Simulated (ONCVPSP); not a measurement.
Cutoff test, Te, ONCV

tellurium (Te), optimised norm-conserving Vanderbilt (ONCV), made with ONCVPSP 4.0.1 (LDA (Perdew-Wang 92), scalar-relativistic). Core [Ar] 3d10, reference 4s2 4p6 4d10 5s1.5 5p4.5. Waves: 4s+5s: rc 1.05 bohr, ncon 3, nbas 7, qcut 11.3 1/bohr, 2 projectors; 4p+5p: rc 1.55 bohr, ncon 3, nbas 6, qcut 10.8 1/bohr, 2 projectors; 4d: rc 0.95 bohr, ncon 4, nbas 8, qcut 8.7 1/bohr, 2 projectors, debl 3.5 Ha; f scattering state at 0.41 Ha: rc 1.55 bohr, ncon 5, nbas 9, qcut 7.1 1/bohr, 1 projector. Local part: polynomial inside 0.85 bohr (lpopt 5, dvloc0 0 Ha). Core correction: polynomial model core, fcfact 0.3.

Q: For each optimised wave give the share of its norm inside rc, the residual kinetic energy above qcut (Ha) and the cutoffs (Ha) for errors of 10, 1, 0.1 and 0.01 mHa per electron.

A:

```csv
wave,norm inside rc,residual KE,10 mHa,1 mHa,0.1 mHa,0.01 mHa
4s,0.870,9.5e-06,40.6,49.7,56.6,65.0
5s,0.058,5.7e-06,36.4,47.0,55.4,62.4
4p,0.982,3.6e-09,23.1,28.9,34.0,38.2
5p,0.104,2.9e-09,18.0,24.1,29.0,33.1
4d,0.534,1.7e-02,40.6,149.4,253.8,296.1
d projector 2,0.045,4.7e-03,34.1,45.0,82.8,200.5
f projector 1,0.033,2.1e-03,18.7,30.9,121.1,139.8
```

The occupied waves need 149 Ha and 254 Ha for 1 and 0.1 mHa.

Run time: the ONCVPSP run behind this took 3.9 s (wall time) on one thread (processor not recorded).
